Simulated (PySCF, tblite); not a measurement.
Isomers of C4H12ClNSi2, one GFN2-xTB conformer each. Single-point energies are computed at PBE0/pcSseg-1 (PySCF, gas phase, no added dispersion term), electronic only.

Question: Rank them by PBE0/pcSseg-1 energy, lowest first (kJ/mol).
A. `[CH3:1][N:2]1[CH2:3][Si@@H:4]([Cl:5])[CH2:6][Si@H:7]1[CH3:8]` with C1–N2–C3–Si4 180°, N2–C3–Si4–Cl5 -119°, C3–Si4–C6–Si7 13°, Si4–C6–Si7–C8 -138°
B. `[SiH3:1][CH2:2][N:3]([SiH2:4][Cl:5])[CH:6]1[CH2:7][CH2:8]1` with Si1–C2–N3–Si4 -94°, C2–N3–Si4–Cl5 -22°, C2–N3–C6–C7 -165°

Answer: A (0.0), B (234.0).

As drawn, the higher has a three-membered ring, which the lower lacks. GFN2-xTB itself gives, in the same order: 0.0, 8.2. Both levels put the same isomer lowest.

Which frontier levels, dipoles and rotational constants go with these structures?

| SMILES | HOMO (eV, PBE0/pcSseg-1) | LUMO (eV) | dipole (D) | A, B, C (MHz) |
| --- | --- | --- | --- | --- |
| CN1C[Si@@H](Cl)C[Si@H]1C | -6.31 | 0.45 | 1.74 | 1998, 734.3, 621.1 |
| [SiH3]CN([SiH2]Cl)C1CC1 | -6.24 | 0.42 | 2.14 | 1382, 921.1, 612.1 |

What happens when harmonic zero-point energies from GFN2-xTB frequencies are added?

```
                  SMILES  ZPE (kJ/mol)  electronic (kJ/mol)  with ZPE (kJ/mol)
CN1C[Si@@H](Cl)C[Si@H]1C         401.8                  0.0                0.0
 [SiH3]CN([SiH2]Cl)C1CC1         385.4                234.0              217.6
```

The zero-point energies span 16.4 kJ/mol. The order is unchanged.

Wall-clock times with 20 atoms in the input: PBE0/pcSseg-1 NMR shielding in PySCF (2 runs), 49 to 77 s each. They ran on one thread of Arm Neoverse N1 or Arm Neoverse V1. Each time covers all that its run computed. The hosts were shared with other jobs, which can slow a run.
